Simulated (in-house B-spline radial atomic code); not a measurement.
Configurations of Hs V (Hs4+), with energies counted from [Rn] 5f14 6d4. Computed with a radial B-spline atomic code at the basis-set limit: Dirac-Hartree-Fock, average of configuration, Fermi nucleus of rms radius 5.96664 fm. Energies include first-order Breit, QED and recoil terms.

Occupations are held fixed; configurations that lie above the ionisation limit could autoionise.

```csv
configuration,E - E(ref) (eV),highest orbital,its <r> (bohr)
[Rn] 5f14 6d3 8s1,25.167,8s1/2,4.404
[Rn] 5f14 6d3 9s1,34.179,9s1/2,7.017
[Rn] 5f14 6d3 10p1,40.136,10p3/2,11.81
[Rn] 5f13 6d4 6g1,84.384,6g7/2,8.584
[Rn] 5f13 6d4 7g1,86.915,7g7/2,12.42
[Rn] 5f13 6d4 9g1,89.698,9g7/2,21.9
[Xe] 4f13 5d10 5f14 6s2 6p6 6d5,849.08,6d5/2,1.739
[Xe] 4f13 5d10 5f14 6s2 6p6 6d4 10s1,889.84,10s1/2,10.14
[Xe] 4f13 5d10 5f14 6s2 6p6 6d4 10p1,891.15,10p3/2,11.72
```

Problem. Order these further configurations by energy, lowest first.
A. [Xe] 4f13 5d10 5f14 6s2 6p6 6d4 8s1
B. [Xe] 4f14 5d10 5f14 6s2 6p5 6d4 6f1
C. [Rn] 5f13 6d4 9p1
D. [Xe] 4f13 5d10 5f14 5g1 6s2 6p6 6d4
E. [Rn] 5f13 6d4 10p1

Solution. B (79.575 eV), C (81.396 eV), E (85.153 eV), A (875.93 eV), D (886.23 eV).

Problem. How far above the reference does [Rn] 5f14 6d3 8f1 lie?

Solution. 39.264 eV; its least bound orbital is 8f7/2 with <r> = 9.456 bohr.

Problem. How far above the reference does [Rn] 5f14 6d3 9p1 lie?

Solution. 36.421 eV; its least bound orbital is 9p3/2 with <r> = 8.313 bohr.

Problem. How far above the reference does [Xe] 4f13 5d10 5f14 6s2 6p6 6d4 9p1 lie?

Solution. 887.38 eV; its least bound orbital is 9p3/2 with <r> = 8.236 bohr.

Cost: 19 timed runs behind this took 1.5 to 4.3 s of wall time each (median 1.9 s), on one thread (processor not recorded).
